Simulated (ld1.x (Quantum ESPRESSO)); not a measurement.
**Varying the RRKJ potential for tantalum (Ta)**

Base potential:

* Element: tantalum
* Generator: ld1.x (Quantum ESPRESSO) 7.5
* Type: norm-conserving RRKJ (Kleinman–Bylander form)
* Functional: PBE
* Relativity: scalar-relativistic
* Frozen core: [Kr] 4d10 4f14
* Valence charge: 13
* Reference configuration: 5s2 5p6 5d3 6s2 6p0
* Partial waves: 5p (bound): rc 1.65 bohr; 5d (bound): rc 2.10 bohr; 5f channel at -0.15 Ry: rc 2.20 bohr; 5s (bound): rc 1.65 bohr
* Local potential: the s channel
* Core correction: Bessel-smoothed model core inside 1.30 bohr
* rho0: 0.005

Occupied shells without a wave of their own: 6s. They enter only through the test configuration that unscreens the potential, and ld1.x also counts them in the model core charge.

Cutoffs, loose and tight: the cutoffs (Ry, on a coarse ladder) from which the occupation-weighted sum of valence levels, in a spherical-Bessel basis at the reference potential, stays within 10 and 1 mRy of its value at 400 Ry. They do not see the model core or the augmentation charge, which bear on the density cutoff. Test errors are all-electron minus pseudo excitation energies from the reference, over the configurations 5s2 5p6 5d3 6s1 6p0; 5s2 5p6 5d3 6s0 6p0; 5s2 5p6 5d2 6s0 6p0; 5s2 5p6 5d3.5 6s1.5 6p0; 5s2 5p5 5d3 6s2 6p0; 5s2 5p6 5d3 6s1.5 6p0; 5s2 5p6 5d2 6s2 6p1. A dash means not determined; rows that change the core or the reference have their own tests. The largest error is taken over the tests solved by every variant that gives reliable tests at all: 5s2 5p5 5d3 6s2 6p0; 5s2 5p6 5d2 6s0 6p0; 5s2 5p6 5d3 6s0 6p0; 5s2 5p6 5d3 6s1 6p0; 5s2 5p6 5d3 6s1.5 6p0; 5s2 5p6 5d3.5 6s1.5 6p0.

With those shells counted twice in exchange and correlation these files are broken, and their errors move erratically; no question is asked of them.

Cutoffs are not given where the Bessel-basis levels miss the radial ones by over 6 mRy, ghosts where they miss by over 20 mRy; a channel whose overlap is not positive is not tested.

```tsv
change	outcome	cutoff, loose	cutoff, tight	bound ghosts	largest test error (meV)
base	generated, misses its reference levels by 1.14 eV	55 Ry	90 Ry	none	-5615
all radii but the core radius scaled by about 0.78 (s 1.28, p 1.28, d 1.64, f 1.72 bohr)	failed: compute_phi: phi has nodes before r_c	–	–	–	–
all radii but the core radius scaled by about 0.82 (s 1.34, p 1.34, d 1.72, f 1.80 bohr)	failed: compute_phi: phi has nodes before r_c	–	–	–	–
all radii but the core radius scaled by about 0.92 (s 1.52, p 1.52, d 1.94, f 2.04 bohr)	generated, misses its reference levels by 0.55 eV	70 Ry	120 Ry	none	-3179
all radii but the core radius scaled by about 1.07 (s 1.76, p 1.76, d 2.24, f 2.36 bohr)	failed: compute_chi: n is too large	–	–	–	–
all radii but the core radius scaled by about 1.13 (s 1.86, p 1.86, d 2.36, f 2.48 bohr)	generated, misses its reference levels by 9.21 eV	–	–	not determined	+18653
all radii but the core radius scaled by about 1.24 (s 2.04, p 2.04, d 2.60, f 2.72 bohr)	failed: compute_chi: n is too large	–	–	–	–
all radii but the core radius scaled by about 1.32 (s 2.18, p 2.18, d 2.78, f 2.92 bohr)	failed: run_pseudo: Errors in PS-KS equation	–	–	–	–
all radii but the core radius scaled by about 1.40 (s 2.32, p 2.32, d 2.94, f 3.08 bohr)	failed: run_pseudo: Errors in PS-KS equation	–	–	–	–
```

Reading the sweep of the scale of all radii but the core radius (base = 1) (base included, trends over the rows without a ghost): The generation fails at 0.78, 0.82, 1.07, 1.24, 1.32, 1.4.

Timing: 9 timed runs behind this (6 unconverged or failed) lasted 0.15 to 3.3 s of wall time each (median 0.6 s), on one thread (processor not recorded).
